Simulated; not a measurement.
Reactions of C2H3AlClF, SMILES `C=[C](Cl)[AlH][F]`.

Gas-phase electronic energies from the program, PBE0-D4/def2-TZVP geometries. CBS: MP2 limit from def2 TZ/QZ plus the TZ coupled-cluster correction, frozen cores. This one scheme is used for every species. DFT in def2-TZVPP. B3LYP here is the variant with VWN-RPA as its local correlation; programs differ in this. One conformer a species, not always the lowest.

```json
{"reaction": "`C=[C](Cl)[AlH][F]` + H₂S → `[F][AlH][SH]` + `C=CCl`", "B3LYP-D4 (kJ/mol)": "-100", "CCSD/CBS(def2) (kJ/mol)": "-104", "CCSD(T)/CBS(def2) (kJ/mol)": "-103"}
{"reaction": "`C=[C](Cl)[AlH][F]` + `O[SiH3]` → `C=C(Cl)O[SiH3]` + `[F][AlH2]`", "B3LYP-D4 (kJ/mol)": "66", "CCSD/CBS(def2) (kJ/mol)": "79", "CCSD(T)/CBS(def2) (kJ/mol)": "78"}
{"reaction": "`C=[C](Cl)[AlH][F]` + `CC(C)N` → `CC(C)[NH][AlH][F]` + `C=CCl`", "B3LYP-D4 (kJ/mol)": "-84", "CCSD/CBS(def2) (kJ/mol)": "-83", "CCSD(T)/CBS(def2) (kJ/mol)": "-82"}
{"reaction": "`C=[C](Cl)[AlH][F]` + H–F → `[F][AlH][F]` + `C=CCl`", "B3LYP-D4 (kJ/mol)": "-176", "CCSD/CBS(def2) (kJ/mol)": "-177", "CCSD(T)/CBS(def2) (kJ/mol)": "-173"}
{"reaction": "`C=[C](Cl)[AlH][F]` + `O[SiH3]` → `[F][AlH][O][SiH3]` + `C=CCl`", "B3LYP-D4 (kJ/mol)": "-154", "CCSD/CBS(def2) (kJ/mol)": "-156", "CCSD(T)/CBS(def2) (kJ/mol)": "-153"}
{"reaction": "`C=[C](Cl)[AlH][F]` + `N=C=O` → `O=C=[N][AlH][F]` + `C=CCl`", "B3LYP-D4 (kJ/mol)": "-134", "CCSD/CBS(def2) (kJ/mol)": "-138", "CCSD(T)/CBS(def2) (kJ/mol)": "-134"}
```

Largest T1 diagnostic: 0.018, for `N=C=O`.

Wall-clock times of runs on species here (2 to 15 atoms): PBE0-D4/def2-TZVPP single point (14 runs), 0.15 to 22 s each on 2 to 4 threads, plus one NVIDIA H100 GPU for one of the runs; PBE0-D4/def2-TZVP vibrational analysis (12 runs), 1.2 s to 3.4 min each on 2 to 4 threads. They ran on various AMD EPYC, Arm Neoverse and Intel Xeon processors (where recorded). Some hosts and some GPUs were shared, so the times are rough. The program was a development build.
